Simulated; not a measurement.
Relaxation of CH₆BClO₂ (11 atoms, charge 0, multiplicity 1), to a largest force component of 0.03 eV/Å in at most 50 steps.

Computed with an electronic-structure code, RKS PBE-D4/def2-SVP.

```xyz
11
Properties=species:S:1:pos:R:3
B -0.004 -0.260 0.029
O 0.008 -0.463 1.415
H -0.868 -0.664 1.793
C 1.371 -0.046 -0.701
H 1.752 -1.041 -1.023
H 1.266 0.573 -1.612
H 2.140 0.401 -0.044
O -1.153 -0.360 -0.715
H -1.959 -0.541 -0.199
Cl -0.056 2.722 0.753
H 0.297 1.717 1.563
```

Task: Where does it end, and by what steps?

Result: It converged. After 16 steps the energy has fallen by 0.153 eV; Cl10 moved furthest, 1.41 Å.

| step | energy less start (eV) | largest force component (eV/Å) | accepted |
| --- | --- | --- | --- |
| 0 | 0.0000 | 0.655 | yes |
| 1 | -0.0418 | 0.987 | yes |
| 2 | -0.0790 | 0.687 | yes |
| 3 | -0.1064 | 0.591 | yes |
| 4 | -0.1201 | 0.151 | yes |
| 5 | -0.1249 | 0.044 | yes |
| 6 | -0.1299 | 0.174 | yes |
| 7 | -0.1339 | 0.230 | yes |
| 8 | -0.1384 | 0.240 | yes |
| 9 | -0.1400 | 0.303 | yes |
| 10 | -0.1466 | 0.119 | yes |
| 11 | -0.1502 | 0.106 | yes |
| 12 | -0.1509 | 0.100 | yes |
| 13 | -0.1520 | 0.072 | yes |
| 14 | -0.1525 | 0.042 | yes |
| 15 | -0.1512 | 0.157 | no |
| 16 | -0.1527 | 0.026 | yes |

```xyz
11
Properties=species:S:1:pos:R:3
B -0.121 -0.334 -0.132
O -0.294 0.019 1.208
H -1.159 -0.207 1.597
C 1.259 0.006 -0.801
H 2.004 -0.771 -0.526
H 1.192 0.026 -1.905
H 1.656 0.973 -0.435
O -1.098 -0.967 -0.854
H -1.920 -1.152 -0.366
Cl 0.876 2.835 1.799
H 0.399 1.609 1.673
```

Whether the end is a true minimum wasn't checked by a vibrational analysis.

Time of the run: 19 s on 2 threads of Intel(R) Xeon(R) 6975P-C (Granite Rapids), on a shared host, peak memory 0.16 GiB.
